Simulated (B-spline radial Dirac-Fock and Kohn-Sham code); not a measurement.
**Characteristic X-ray lines: Ac⁴⁺**

System: actinium as Ac⁴⁺, configuration 1s2 2s2 2p6 3s2 3p6 3d10 4s2 4p6 4d10 4f14 5s2 5p6 5d10 6s2 6p5.

Level of theory: Dirac-Fock ΔSCF + Breit + QED; a radial B-spline solver. A line energy is the difference of two single-hole energies; the list is a selection of electric-dipole transitions between resolved j subshells. Correlation and solid-state effects are left out.

| line | energy (keV) | wavelength (Å) |
| --- | --- | --- |
| K-N3 | 105.822 | 0.11716 |
| K-N2 | 105.631 | 0.11737 |
| K-M3 | 102.829 | 0.12057 |
| K-M2 | 102.089 | 0.12145 |
| K-L3 | 90.882 | 0.13642 |
| K-L2 | 87.670 | 0.14142 |
| L2-O4 | 18.999 | 0.65259 |
| L1-N3 | 18.923 | 0.65522 |
| L1-N2 | 18.731 | 0.66191 |
| L2-N4 | 18.402 | 0.67377 |
| L2-N1 | 17.806 | 0.69630 |
| L1-M3 | 15.930 | 0.77831 |

Values without a named source are computed, but for edge energies of neutral atoms, which are taken from tables.
